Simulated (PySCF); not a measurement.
Ligands exchanged one at a time, In N(CH3)2-H. Isolated molecules, 0 K electronic values unless said otherwise. One relaxed conformer stands for each flexible species; it need not be the lowest. Strings in code marks are SMILES.

The brightest of the four lowest singlets (TDA) from two functionals at the same geometries (CAM-B3LYP-D3(BJ)/def2-SVP), both in PySCF: PBE-D3(BJ)/def2-TZVP and TPSSh-D3(BJ)/def2-TZVP. Excitations are Tamm–Dancoff values on a coarser integration grid. The basis has no diffuse functions, so Rydberg states are missing or too high.

```tsv
species	TPSSh-D3(BJ)/def2-TZVP (eV)
0 of 3 N(CH3)2 replaced by H (`C[N](C)[In]([N](C)C)[N](C)C`)	4.35
1 of 3 N(CH3)2 replaced by H	4.03
2 of 3 N(CH3)2 replaced by H	4.02
```

**Question.** What does PBE-D3(BJ)/def2-TZVP give for each?

**Answer.** 
- 0 of 3 N(CH3)2 replaced by H (`C[N](C)[In]([N](C)C)[N](C)C`): 3.91
- 1 of 3 N(CH3)2 replaced by H: 3.67
- 2 of 3 N(CH3)2 replaced by H: 3.80
Over these rows, drawn at random from the members with no instability flagged (it was tested for open shells, ions and some series alone), PBE minus TPSSh-D3(BJ): mean -0.34 eV, from -0.45 eV to -0.22 eV.
